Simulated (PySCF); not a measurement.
Simulated C 1s region for Cu(IH)(CF3), `F[C](F)(F)[Cu]<-[c-]1[nH]cc[nH+]1`, binding energy against the vacuum level.

Every computed line was given a Gaussian of 1.0 eV full width at half maximum and an area set by the number of equivalent atoms; the highest printed point is 100. Computed, not measured: delta-SCF UKS SCAN, pcX-2 on the ionised atom (unc-x2c-TZVPall on a metal), pcseg-1 elsewhere, spin-free X2C (PySCF 2.14.0).

binding energy (eV), intensity and a bar:
```
    291.0          0 
    291.1          1 
    291.2          1 
    291.3          3 #
    291.4          5 #
    291.5          9 ###
    291.6         14 ####
    291.7         22 #######
    291.8         33 ##########
    291.9         45 ##############
    292.0         59 ##################
    292.1         73 ######################
    292.2         86 ##########################
    292.3         95 #############################
    292.4        100 ##############################
    292.5         99 ##############################
    292.6         93 ############################
    292.7         83 #########################
    292.8         70 #####################
    292.9         55 #################
    293.0         42 ############
    293.1         30 #########
    293.2         20 ######
    293.3         13 ####
    293.4          8 ##
    293.5          5 #
    293.6          3 #
    293.7          3 #
    293.8          3 #
    293.9          4 #
    294.0          6 ##
    294.1          9 ###
    294.2         13 ####
    294.3         18 #####
    294.4         22 #######
    294.5         27 ########
    294.6         31 #########
    294.7         33 ##########
    294.8         33 ##########
    294.9         32 ##########
    295.0         29 #########
    295.1         25 ########
    295.2         21 ######
    295.3         16 #####
    295.4         12 ###
    295.5          8 ##
    295.6          5 ##
    295.7          3 #
    295.8          2 #
    295.9          1 
    296.0          1 
    296.1          0 
    296.2          0
```

Q: Count the maxima, the lines and the sites behind this envelope.

A: The curve has 2 maxima (at 292.4 and 294.8 eV). Under it lie 3 lines from 3 inequivalent carbon sites. At this width some lines have no maximum of their own.

Q: Decompose the envelope and assign each component. Bonds: Cu1–C2, Cu1–C11, C2–N3, C2–N6, N3–C4, C4–C5, C5–N6, C11–F12, C11–F13, C11–F14. Hydrogens: H7 on N3; H8 on C4; H9 on C5; H10 on N6.

A: 
```json
{"position (eV)": "292.43", "relative area": "2", "line": "C 1s", "atoms": "C4/C5", "environment": "carbon bonded to C, N and H"}
{"position (eV)": "292.44", "relative area": "1", "line": "C 1s", "atoms": "C2", "environment": "carbon bonded to Cu and 2 N"}
{"position (eV)": "294.78", "relative area": "1", "line": "C 1s", "atoms": "C11", "environment": "carbon bonded to Cu and 3 F"}
```

Q: What are the centre and the root-mean-square width of the whole band?

A: The area-weighted mean of the lines is 293.02 eV. Their own spread about it is 1.02 eV (rms) and each Gaussian has σ = 1.0/2.355 = 0.42 eV; the variances add, which gives 1.10 eV.

Lowest listed C 1s: C4/C5, bonded to N, C and H. Highest, 2.35 eV above it: C11, bonded to 3 F and Cu. The widest gap between neighbouring values is 2.34 eV, between 292.44 and 294.78 eV. The values 292.43 and 292.44 eV lie too close for their order to be trusted.

No satellites, vibrations or lifetime broadening are included. Topologically equivalent atoms share the value of their first member; where this conformer doesn't relate them by symmetry, their own values could differ. The unrestricted hole states depart most from a pure doublet (⟨S²⟩ = 0.75; over 0.85 named) for C 1s of C2 (0.88), which makes this value less certain. Isolated species at its PBE0-D3(BJ)/def2-SVP geometry, gas phase. Metal 2p energies of this one-determinant scheme are less reliable than its 1s energies.

Timing: the PySCF run behind this (14 atoms in its input) took 5.2 min of wall time on one thread of Intel Xeon at 2.5 GHz, with a peak memory of 0.9 GiB. The host was shared with other jobs.
